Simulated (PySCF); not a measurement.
HBF, charge +1, singlet, at a GFN2-xTB geometry (a state made from the parent by changing its charge); CCSD(T)/def2-SVPD (PySCF).

Here is a job for PySCF.
```python
from pyscf import gto, scf, cc

mol = gto.Mole()
mol.atom = '''
    B    -0.000000   -0.000000   -0.640344
    F     0.000000    0.000000    0.557288
    H    -0.000000   -0.000000   -1.813872
'''
mol.basis = 'def2-svpd'
mol.charge = 1
mol.spin = 0
mol.verbose = 4
mol.build()

mf = scf.RHF(mol)
mf.kernel()

mycc = cc.CCSD(mf)
mycc.kernel()
et = mycc.ccsd_t()
print('E(CCSD(T)) = %.10f' % (mycc.e_tot + et))
```

It wrote (shortened):

```
PySCF version 2.14.0

[INPUT] verbose = 4
[INPUT] num. atoms = 3
[INPUT] num. electrons = 14
[INPUT] charge = 1
[INPUT] spin (= nelec alpha-beta = 2S) = 0
[INPUT] symmetry False subgroup None
[INPUT] Mole.unit = angstrom
[INPUT] Symbol           X                Y                Z      unit          X                Y                Z       unit  Magmom
[INPUT]  1 B      0.000000000000   0.000000000000  -0.640344000000 AA    0.000000000000   0.000000000000  -1.210074785508 Bohr   0.0
[INPUT]  2 F      0.000000000000   0.000000000000   0.557288000000 AA    0.000000000000   0.000000000000   1.053121692507 Bohr   0.0
[INPUT]  3 H      0.000000000000   0.000000000000  -1.813872000000 AA    0.000000000000   0.000000000000  -3.427721305017 Bohr   0.0

nuclear repulsion = 24.1465750322925
number of shells = 21
number of NR pGTOs = 73
number of NR cGTOs = 51
basis = def2-svpd
ecp = {}

******** <class 'pyscf.scf.hf.RHF'> ********
method = RHF
initial guess = minao
damping factor = 0
level_shift factor = 0
DIIS = <class 'pyscf.scf.diis.CDIIS'>
diis_start_cycle = 1
diis_space = 8
diis_damp = 0
SCF conv_tol = 1e-09
SCF conv_tol_grad = None
SCF max_cycles = 50
direct_scf = True
direct_scf_tol = 1e-13
Set gradient conv threshold to 3.16228e-05
Initial guess from minao.
init E= -124.749002086775
  HOMO = -0.592378626030753  LUMO = 0.0477877718853103  gap/eV = 17.41981
cycle= 1 E= -124.236466896827  delta_E= 0.513  |g|= 0.476  |ddm|= 1.88
  HOMO = -1.0374875196516  LUMO = -0.252144580887244  gap/eV = 21.37027
cycle= 2 E= -124.299937929423  delta_E= -0.0635  |g|= 0.195  |ddm|= 0.961
  HOMO = -0.986682748009938  LUMO = -0.208856574808218  gap/eV = 21.16573
cycle= 3 E= -124.306191914724  delta_E= -0.00625  |g|= 0.0626  |ddm|= 0.241
  HOMO = -0.97539011437025  LUMO = -0.195835189248258  gap/eV = 21.21277
cycle= 4 E= -124.306895455418  delta_E= -0.000704  |g|= 0.00731  |ddm|= 0.0682
  HOMO = -0.974430839653285  LUMO = -0.195563679403655  gap/eV = 21.19405
cycle= 5 E= -124.306917266529  delta_E= -2.18e-05  |g|= 0.0011  |ddm|= 0.0214
  HOMO = -0.974662555472413  LUMO = -0.195771103355401  gap/eV = 21.19472
cycle= 6 E= -124.306917693772  delta_E= -4.27e-07  |g|= 0.000158  |ddm|= 0.00308
  HOMO = -0.974672314851174  LUMO = -0.195769151453007  gap/eV = 21.19503
cycle= 7 E= -124.306917703575  delta_E= -9.8e-09  |g|= 3.13e-05  |ddm|= 0.000538
  HOMO = -0.974670220343448  LUMO = -0.195768482371375  gap/eV = 21.19500
cycle= 8 E= -124.306917704036  delta_E= -4.61e-10  |g|= 5.11e-06  |ddm|= 0.000103
  HOMO = -0.974669964706621  LUMO = -0.195768034809282  gap/eV = 21.19500
Extra cycle  E= -124.306917704047  delta_E= -1.09e-11  |g|= 1.95e-06  |ddm|= 1.1e-05
converged SCF energy = -124.306917704047

******** <class 'pyscf.cc.ccsd.CCSD'> ********
CC2 = 0
CCSD nocc = 7, nmo = 51
max_cycle = 50
direct = 0
conv_tol = 1e-07
conv_tol_normt = 1e-05
diis_space = 6
diis_start_cycle = 0
diis_start_energy_diff = 1e+09
Init t2, MP2 energy = -124.565278624757  E_corr(MP2) -0.258360920709884
Init E_corr(CCSD) = -0.258360920711292
cycle = 1  E_corr(CCSD) = -0.258961049398063  dE = -0.000600128687  norm(t1,t2) = 0.0536077
cycle = 2  E_corr(CCSD) = -0.26728826223185  dE = -0.00832721283  norm(t1,t2) = 0.0160708
cycle = 3  E_corr(CCSD) = -0.26711564530472  dE = 0.000172616927  norm(t1,t2) = 0.0100799
cycle = 4  E_corr(CCSD) = -0.268483264929734  dE = -0.00136761963  norm(t1,t2) = 0.00395013
cycle = 5  E_corr(CCSD) = -0.268425741263036  dE = 5.75236667e-05  norm(t1,t2) = 0.000634244
cycle = 6  E_corr(CCSD) = -0.26839836806638  dE = 2.73731967e-05  norm(t1,t2) = 0.000184523
cycle = 7  E_corr(CCSD) = -0.268399903293949  dE = -1.53522757e-06  norm(t1,t2) = 3.45466e-05
cycle = 8  E_corr(CCSD) = -0.268400630083866  dE = -7.26789917e-07  norm(t1,t2) = 9.19293e-06
cycle = 9  E_corr(CCSD) = -0.268400650598175  dE = -2.05143093e-08  norm(t1,t2) = 3.13794e-06
CCSD converged
E(CCSD) = -124.5753183546448  E_corr = -0.2684006505981751
CCSD(T) correction = -0.00610377122467425
E(CCSD(T)) = -124.5814221259
```
